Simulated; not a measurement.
All-electron atom: the promethium ion Pm5+ in [Xe] 4f1 6s1 (not the ground configuration). Method: scalar-relativistic Kohn-Sham, BLYP, spin-polarised, spherical densities, finite nucleus; open shells are filled with parallel spins first (spin-orbit coupling, left out, can overturn this in heavy ions); Fermi nuclear charge, rms radius 4.962 fm; computed with a radial shooting solver on a logarithmic mesh with Libxc functionals.

Unscreened Slater integrals over Kohn-Sham orbitals (cm^-1). They are taken over the spin-up orbitals.

\begin{tabular}{lr}
integral & value \\ \hline
F0(6s,6s) & 73713 \\
F0(6s,4f) & 95462 \\
G3(6s,4f) & 4643.1 \\
F0(6s,5p) & 88234 \\
G1(6s,5p) & 8494.1 \\
F0(6s,5s) & 89811 \\
G0(6s,5s) & 5361.4 \\
F0(4f,4f) & 255380 \\
F2(4f,4f) & 125850 \\
F4(4f,4f) & 79917 \\
F6(4f,4f) & 57775 \\
F0(4f,5p) & 163290 \\
F2(4f,5p) & 57377 \\
G2(4f,5p) & 25477 \\
G4(4f,5p) & 20970 \\
F0(4f,5s) & 177530 \\
G3(4f,5s) & 29920 \\
F0(5p,5p) & 135970 \\
F2(5p,5p) & 73868 \\
F0(5p,5s) & 142800 \\
G1(5p,5s) & 96955 \\
F0(5s,5s) & 151180 \\
\end{tabular}

Derived for the open shells (J is the average intra-shell exchange parameter used in DFT+U). 4f: F4/F2 = 0.635, F6/F2 = 0.459, J = (286 F2 + 195 F4 + 250 F6)/6435 = 10260 cm^-1.

Run time: the run behind this took 0.26 s (wall time) on one thread (processor not recorded).
